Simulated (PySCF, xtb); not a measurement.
BH₂Cl, SMILES BCl.

GFN2-xTB run with xtb 6.7.1 at its own geometry gives an orbital gap of 3.86 eV and a dipole moment of 0.99 D.

Geometry: B3LYP-D3(BJ)/def2-TZVP.

**Question.** What does M06-2X/def2-TZVPD (PySCF) give? (An estimate is asked for; the answer gives what the named calculation found.)

**Answer.** gap 9.09 eV (levels -9.99 and -0.90 eV), dipole 0.75 D.
